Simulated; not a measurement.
Gas-phase reaction R1 → P1 + P2, each structure at its B3LYP-D3(BJ)/def2-TZVP stationary point, reached from a drawn start (curvature not checked).
R1, H7NO4Si (SMILES N[Si](O)(O)O.O) (charge 0, multiplicity 1):
```xyz
13

N      1.1178    -0.1003    -0.8056
Si    -0.5445     0.3627    -0.6350
O     -0.6154     1.5263     0.5152
O     -1.1301     0.9699    -2.0310
O     -1.3941    -0.9838    -0.2511
H      1.3082    -0.8644    -1.4406
H      1.7766     0.6479    -0.9774
H     -0.3511     1.2260     1.3936
H     -2.0477     1.2538    -2.0460
H     -1.1569    -1.3675     0.6021
O      0.6466    -0.7941     1.9492
H      1.2332    -1.1766     2.6080
H      1.1573    -0.6999     1.1186
```
P1: H4O4Si (SMILES O[Si](O)(O)O), charge 0, multiplicity 1.
P2: NH3 (SMILES N), charge 0, multiplicity 1.

P less R. No zero-point or thermal terms. One arrangement of each flexible species, with no search for the lowest. No counterpoise correction.

Correlated levels freeze the cores. CBS(a, b) extrapolates the correlation energy as X⁻³ and adds the Hartree–Fock energy of set b.

Programs: an electronic-structure code. No computed number here is a measurement.

The comparison value is -0.099 eV (MP2/CBS(aug-cc-pV(T+d)Z, aug-cc-pV(Q+d)Z) + ΔCCSD(T)/aug-cc-pV(D+d)Z). It is a level with limits of its own, not the exact answer.

### Question
Order these levels by how close they come to the comparison value for the reaction energy, closest first: MP2/aug-cc-pV(T+d)Z, PBE/def2-TZVPPD, MP2/aug-cc-pV(D+d)Z, PBE0/def2-TZVPPD. Give each level's value less the comparison value.

### Answer
PBE/def2-TZVPPD (0.010 eV), PBE0/def2-TZVPPD (-0.019 eV), MP2/aug-cc-pV(T+d)Z (0.030 eV), MP2/aug-cc-pV(D+d)Z (0.147 eV)
